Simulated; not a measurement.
The gradient vanishes at this geometry of [ZrH2(OH)]+.

```xyz
5

Zr    -0.5577     0.0000    -0.0814
H     -1.6219     0.0000     1.4073
H     -1.2638     0.0000    -1.7571
O      1.3138     0.0000    -0.0542
H      2.1295     0.0000     0.4855
```
Charge +1, spin multiplicity 1.

A frequency calculation with PBE/def2-TZVP with def2 ECPs, restricted as run follows. What does it show?

First-order saddle, 490i cm⁻¹. Vibrational wavenumbers (cm⁻¹): 490i, 411, 460, 586, 721, 835, 1742, 1763, 3656. The lowest imaginary mode moves mainly H2, H3. Stepping along it and relaxing lowers the energy by 12.9 kcal/mol: the bonds are kept, in a shape that is pyramidal, angles summing to 301° (that point against this one: O–Zr 1.83 against 1.87 Å), and the point group is then Cs (minimum).
